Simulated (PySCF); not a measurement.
Input for PySCF:
```python
from pyscf import gto, scf, cc

mol = gto.M(
    atom='''
C    -0.01927668    0.75112854    0.00090995
O    -0.01945091   -0.71002909    0.07309383
H    -1.05393514    1.08479565    0.06211764
H     0.89956319   -1.05604335    0.06619891
H     0.52546643    1.12435414    0.86667889
H     0.43988827    1.11244731   -0.91822338
H    -0.53971541   -1.09209225   -0.66698245
''',
    basis='6-31g*',
    charge=1,
    verbose=4,
)

mf = scf.RHF(mol)
mf.kernel()

mycc = cc.CCSD(mf)
mycc.kernel()
et = mycc.ccsd_t()
print('E(CCSD(T)) = %.10f' % (mycc.e_tot + et))
```

What is the computed T1 diagnostic (CCSD(T)/6-31G* (PySCF))?

0.007

Give the total energy at the level CCSD(T)/6-31G*.

-115.6727 Eh

Predict the MP2 correlation energy from CCSD(T)/6-31G*.

-0.3098 Eh

What nuclear repulsion energy does CCSD(T)/6-31G* give?

46.4113 Eh

Estimate the SCF-reference Mulliken (on the basis functions themselves) charges in atom order that CCSD(T)/6-31G* returns for this input.

C1 -0.29, O2 -0.73, H3 0.29, H4 0.58, H5 0.29, H6 0.27, H7 0.58
